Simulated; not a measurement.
Ideal-gas functions of `[AlH2][C]1=[N][SnH2]1` at 500 K and 1 bar, from a frequency run at PBE0-D4/def2-TZVP.

Molar mass 175.74 g/mol, point group C1 (symmetry number 1), electronic degeneracy 1, moments of inertia 88.186, 296.63, 370.687 u Å². Harmonic wavenumbers (cm⁻¹, unscaled): 144, 214, 218, 250, 339, 461, 475, 504, 541, 586, 729, 745, 1074, 1438, 1748, 1942, 1958, 2201.

Use S(trans) = R[1.5 ln M + 2.5 ln T − 1.1517]; rotational temperatures θ = 24.2544 K / I; S(rot) = R[ln(√π/σ · √(T³/θAθBθC)) + 1.5]; for each mode x = 1.438777 ν̃/T, S = R[x/(eˣ − 1) − ln(1 − e⁻ˣ)] and H = RT x/(eˣ − 1); 1 cm⁻¹ = 0.0119627 kJ/mol; R = 8.31446 J/(mol·K).

By hand: the entropy, in J/(mol·K).

Translation 184.1. Rotation: θ = 0.275, 0.0818, 0.0654 K, giving 121.8. Vibration, mode by mode: 15.70, 12.48, 12.33, 11.23, 8.84, 6.55, 6.33, 5.92, 5.43, 4.89, 3.53, 3.40, 1.61, 0.69, 0.33, 0.21, 0.20, 0.11, in all 99.8. Electronic 0.0. Sum 405.7 J/(mol·K).

By hand: H − E and G − E in kJ/mol, counted from the electronic energy.

Zero-point energy ½ × 15567 × 0.0119627 = 93.1; thermal vibration 27.4; translation, rotation and pV give 4 RT = 16.6. H − E = 137.1 kJ/mol, and G − E = 137.1 − 500 × 405.7/1000 = -65.8 kJ/mol.

Vibration gives 25 % of the entropy, 15.7 J/(mol·K) of it from the mode under 150 cm⁻¹: soft modes count most, and the harmonic formula is weakest for them. The sum counts one conformer and one mirror image; others add a mixing term.

Wall times of runs on this molecule (8 atoms): PBE0-D4/def2-TZVP relaxation, 41 s; PBE0-D4/def2-TZVP vibrational analysis, 2.8 min. They ran on 2 threads of Arm Neoverse V1. The hosts were shared, and the program was a development build.
